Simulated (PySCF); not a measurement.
H₅AlAs₂ (SMILES [AsH2][AlH][AsH2]), singlet, geometry from GFN2-xTB (such geometries of metal compounds can be far from the true shape), with bond 3-2 at 1.8 times its length.

Input for PySCF:
```python
from pyscf import gto, scf, mcscf
import numpy

mol = gto.Mole()
mol.atom = '''
    Al    0.731234    0.002213   -0.474460
    As    0.310237   -2.049183    0.737094
    H    -2.149894   -1.659253   -0.433317
    H    -0.116813   -1.037637    1.800024
    As   -0.639743    1.990481   -0.569262
    H     0.694434    2.628219   -0.898697
    H    -0.245250    2.032098    0.906647
    H     2.091800    0.118278   -1.265337
'''
mol.basis = 'sto-3g'
mol.charge = 0
mol.spin = 0
mol.verbose = 4
mol.build()

mf = scf.RHF(mol)
mf.kernel()
mc = mcscf.CASCI(mf, 3, 4)
mc.fix_spin_(ss=0.0)
mc.kernel()
occ = numpy.linalg.eigvalsh(mc.fcisolver.make_rdm1(mc.ci, mc.ncas, mc.nelecas))[::-1]
ss = mc.fcisolver.spin_square(mc.ci, mc.ncas, mc.nelecas)[0]
print('natural occupations', occ.round(4), ' <S^2>', round(ss, 4))
```

**Question.** Predict the natural occupations of the active orbitals from CASCI(4,3)/STO-3G run with PySCF.

**Answer.** 2.00, 1.48, 0.52

**Question.** What is the computed total energy (CASCI(4,3)/STO-3G)?

**Answer.** -4660.3901 Eh

**Question.** Estimate the nuclear repulsion energy that CASCI(4,3)/STO-3G returns for this input.

**Answer.** 403.5568 Eh

**Question.** Predict the SCF-reference Mulliken (on the basis functions themselves) charges in atom order from CASCI(4,3)/STO-3G.

**Answer.** Al1 0.72, As2 0.04, H3 -0.16, H4 -0.12, As5 0.03, H6 -0.12, H7 -0.13, H8 -0.27

**Question.** Give the SCF-reference HOMO energy at the level CASCI(4,3)/STO-3G.

**Answer.** -5.37 eV
